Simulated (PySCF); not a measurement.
Spinor energies of Bk(92+) (berkelium, charge +92)

Start: [He] 2s2 2p1; 2p3/2 filled at m_j = +3/2. Calculated with PySCF 2.14 in an even-tempered Gaussian basis (16 s from 98 bohr⁻², ratio 2.4; 14 p from 130 bohr⁻², ratio 2.4; 5 d from 400 bohr⁻², ratio 2.6; 4 f from 600 bohr⁻², ratio 2.6): generalised Hartree-Fock with the X2C-1e Hamiltonian and a Gaussian nucleus; one run each with spin-orbit coupling (SO) screened by Boettger's factors, then bare. This is a chosen level, not necessarily the ground level.

```json
{"spinor shell": "1s1/2", "electrons": "2", "ε, screened SO (eV)": "-145354.3", "ε, bare SO (eV)": "-145355.0", "weight of nominal j (bare SO)": "1.000", "rms radius, bare SO (bohr)": "0.0140"}
{"spinor shell": "2s1/2", "electrons": "2", "ε, screened SO (eV)": "-36584.5", "ε, bare SO (eV)": "-36584.8", "weight of nominal j (bare SO)": "1.000", "rms radius, bare SO (bohr)": "0.0552"}
{"spinor shell": "2p3/2", "electrons": "1", "ε, screened SO (eV)": "-30855.8", "ε, bare SO (eV)": "-30830.6", "weight of nominal j (bare SO)": "1.000", "rms radius, bare SO (bohr)": "0.0549"}
```

```tsv
quantity	screened SO	bare SO
E (hartree)	-14792.80278	-14791.87643
M_J	3/2	3/2
⟨J²⟩	3.750	3.750
⟨L²⟩	2.000	2.000
⟨S²⟩	0.750	0.750
```

Each row is a mean over spinors that exchange with the open shell spreads, by up to 94.353 eV (2s1/2).

Breit and QED terms are absent; they matter most for the inner s and p1/2 levels.

Densities and radii are taken from the X2C orbitals without a picture-change correction, which distorts them close to the nucleus.
